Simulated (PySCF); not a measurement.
These are PBE-D3(BJ)/def2-TZVP // PBE0-D3(BJ)/def2-SVP in PySCF values and carry that method's errors. Isolated molecules, 0 K electronic values unless said otherwise. One relaxed conformer stands for a flexible species; it need not be the lowest. 

Reference species (SMILES): `C[N](C)[In]([NH2])[N](C)C` (neutral, multiplicity 1).

| Item | Result |
|---|---|
| HOMO–LUMO gap | 2.70 eV |

Changed species: `[NH2][In]([NH2])[NH2]` (0 of 3 NH2 replaced by N(CH3)2; the reference has 2 of 3 NH2 replaced by N(CH3)2).

What does the change do to the HOMO–LUMO gap?

the HOMO–LUMO gap goes up by 1.03 eV, to 3.73 eV.
